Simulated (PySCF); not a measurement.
H2O2Zn, charge +1, doublet (typed; the unrestricted solution is spin-contaminated), geometry from GFN2-xTB (such geometries of metal compounds can be far from the true shape) (a state made from the parent by changing its charge; the spin is typed, not shown lowest).

Input for PySCF:
```python
from pyscf import gto, scf, dft

mol = gto.Mole()
mol.atom = '''
    Zn   -0.000028    0.184102    0.034168
    O     1.253567   -0.164068   -1.100299
    H     1.916814    0.381806   -1.565116
    O    -1.253460   -0.548318    0.968087
    H    -1.916841   -0.205776    1.597785
'''
mol.basis = 'sto-3g'
mol.charge = 1
mol.spin = 1
mol.verbose = 4
mol.build()

mf = dft.UKS(mol)
mf.xc = 'pbe0'
mf.kernel()
```

**Question.** What does this run give for the total energy, nuclear repulsion energy, HOMO energy, Mulliken (on the basis functions themselves) charges in atom order, number of basis functions?

**Answer.** 
| Item | Result |
|---|---|
| total energy | -1907.7421 Eh |
| nuclear repulsion energy | 180.9831 Eh |
| HOMO energy | -11.89 eV |
| Mulliken (on the basis functions themselves) charges in atom order | Zn1 0.99, O2 -0.31, H3 0.31, O4 -0.31, H5 0.31 |
| number of basis functions | 30 |

These values belong to the state on which the SCF converged, which isn't shown to be the lowest.
